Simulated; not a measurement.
Values are calculated unless marked as measured or tabulated.
Species: Md3.75+. Configuration: [Xe] 4f14 5d10 5f(up 6, down 6) 6p6 6s(up 1, down 0.25) (fractional occupations, a model configuration). Level of theory: scalar-relativistic Kohn-Sham, PBEsol, spin-polarised, spherical densities, point nucleus (a radial shooting solver on a logarithmic mesh with Libxc functionals).

X-ray form factor f0, the Fourier transform of the density (f0(0) = 97.25):

sin(theta)/lambda (1/angstrom),f0 (electrons)
0.05,96.433
0.1,94.102
0.15,90.572
0.2,86.265
0.25,81.602
0.3,76.923
0.4,68.322
0.5,61.153
0.6,55.272
0.8,46.222
1,39.578
1.25,33.330
1.5,28.329
2,20.628

Run time: the calculation behind this took 0.43 s of wall time on one thread of Intel Xeon Platinum 8375C. The host was shared with other jobs, which can slow a run.
